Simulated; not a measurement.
Reactions of H$_{2}$KN (`[NH2][K]`).

Isolated molecules relaxed with PBE0-D4/def2-TZVP; ΔE leaves out vibrations. CCSD(T)/CBS is the MP2 limit (def2-TZVPP, def2-QZVPP) plus CCSD(T) − MP2 in def2-TZVPP, frozen cores. This one scheme is used for every species, atoms too. Functionals use def2-TZVPP. No spin–orbit coupling; open shells (•) take unrestricted orbitals. Elements past krypton have def2 core potentials. For Br, I, In, K, Mg outer-core shells are correlated without core-valence functions, so the limit isn't a true one: a few kJ/mol of doubt a bond, and 10 to 20 or more in all where bonds break to atoms. Scalar relativity is left out up to krypton. Each species was taken in one conformer, which may not be the lowest.

| reaction | CCSD(T)/CBS(def2) (kJ/mol) |
| --- | --- |
| `[NH2][K]` + HCl → `[Cl][K]` + NH₃ | -238 |
| `[NH2][K]` + `C[O][Mg][OH]` → `C[O][K]` + `[NH2][Mg][OH]` | ? |
| `[NH2][K]` → 2 H• + K• + N• | 991 |
| `[NH2][K]` + `CCCCBr` → `[K][Br]` + `CCCCN` | ? |
| `[NH2][K]` + `CNC` → `C[N](C)[K]` + NH₃ | 2 |
| `[NH2][K]` + HI → `[K][I]` + NH₃ | -271 |
| `[NH2][K]` + `C=C(Cl)[SiH2][SiH3]` → `[Cl][K]` + `C=C(N)[SiH2][SiH3]` | -238 |
| `[NH2][K]` + CH₃SH → `C[S][K]` + NH₃ | -123 |
| `[NH2][K]` + `O[SiH](S)S` → `[SH][K]` + `N[SiH](O)S` | ? |
| `[NH2][K]` + `C[N](C)[InH2]` → `C[N](C)[K]` + `[NH2][InH2]` | 7 |

Problem. Fill in the missing values. (Estimate.)

Solution. The calculation gave: `[NH2][K]` + `C[O][Mg][OH]` → `C[O][K]` + `[NH2][Mg][OH]`: -27.9 kJ/mol; `[NH2][K]` + `CCCCBr` → `[K][Br]` + `CCCCN`: -225.0 kJ/mol; `[NH2][K]` + `O[SiH](S)S` → `[SH][K]` + `N[SiH](O)S`: -151.6 kJ/mol.

Largest T1 diagnostic: 0.017, for `C[N](C)[InH2]`.

Wall times of runs on species here (2 to 16 atoms): PBE0-D4/def2-TZVPP single point (23 runs), 0.2 to 4.6 s each on 2 to 4 threads, plus one NVIDIA H100 GPU for one of the runs; PBE0-D4/def2-TZVP vibrational analysis (21 runs), 1.5 s to 3.7 min each on 2 to 4 threads, plus one NVIDIA H100 GPU for one of the runs. They ran on various AMD EPYC, Arm Neoverse and Intel Xeon processors (where recorded). Some hosts and some GPUs were shared, and the program was a development build.
